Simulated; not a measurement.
Reactions of `CC#[C][SnH3]`.

Calculated with an electronic-structure code (gas phase, PBE0-D4/def2-TZVP geometries, no zero-point term in ΔE). CBS: MP2 limit from def2 TZ/QZ plus the TZ coupled-cluster correction, frozen cores. This one scheme is used for every species, atoms too. Functionals use def2-TZVPP. Open shells (•) are unrestricted, without spin–orbit coupling. Spin–orbit coupling would lower the free atoms: a little for C; strongly for Sn. Elements past krypton have def2 core potentials. Bonds to Ge, Sn are less sure, by a few kJ/mol each and by 10 to 20 or more in all where they break to atoms, as the def2 sets lack core-valence functions. Scalar relativity is left out up to krypton. One conformer a species, not always the lowest.

```json
{"reaction": "`CC#[C][SnH3]` + `[OH][GeH3]` → `CC#[C][GeH2][OH]` + `[SnH4]`", "CCSD/CBS(def2) (kJ/mol)": "-6", "ωB97M-V (kJ/mol)": "-10", "MP2/CBS(def2) (kJ/mol)": "-5"}
{"reaction": "`CC#[C][SnH3]` + ethanol → `CC[O][SnH3]` + `C#CC`", "CCSD/CBS(def2) (kJ/mol)": "1", "ωB97M-V (kJ/mol)": "4", "MP2/CBS(def2) (kJ/mol)": "1"}
{"reaction": "`CC#[C][SnH3]` + `[CH3][SnH3]` → `[SnH3][CH2][SnH3]` + `C#CC`", "CCSD/CBS(def2) (kJ/mol)": "30", "ωB97M-V (kJ/mol)": "34", "MP2/CBS(def2) (kJ/mol)": "27"}
{"reaction": "`CC#[C][SnH3]` → 3 C• + 6 H• + Sn•", "CCSD/CBS(def2) (kJ/mol)": "3531", "ωB97M-V (kJ/mol)": "3583", "MP2/CBS(def2) (kJ/mol)": "3615"}
{"reaction": "`CC#[C][SnH3]` + `[SiH3]SS` → `[SiH3][S][SnH3]` + `CC#CS`", "CCSD/CBS(def2) (kJ/mol)": "-49", "ωB97M-V (kJ/mol)": "-47", "MP2/CBS(def2) (kJ/mol)": "-55"}
{"reaction": "`CC#[C][SnH3]` + `[AlH2][CH2][GeH3]` → `[CH3][AlH][CH2][GeH3]` + `C#[C][SnH3]`", "CCSD/CBS(def2) (kJ/mol)": "-21", "ωB97M-V (kJ/mol)": "-21", "MP2/CBS(def2) (kJ/mol)": "-22"}
```

Q: Give the CCSD(T)/CBS values in the same order. (An estimate is asked.)

A: The calculation gave: -6, 0, 29, 3588, -49, -22 kJ/mol.

Largest T1 diagnostic: 0.014, for `C#[C][SnH3]`.

Wall-clock times of runs on species here (5 to 13 atoms): PBE0-D4/def2-TZVPP single point (15 runs), 0.4 to 9.5 s each; wB97M-V/def2-TZVPP single point (15 runs), 1.3 to 26 s each; PBE0-D4/def2-TZVP relaxation (15 runs), 2.2 to 62 s each; PBE0-D4/def2-TZVP vibrational analysis (12 runs), 11 s to 6.9 min each. They ran on 2 to 4 threads of various AMD EPYC, Arm Neoverse and Intel Xeon processors (where recorded). Some hosts were shared, and the program was a development build.
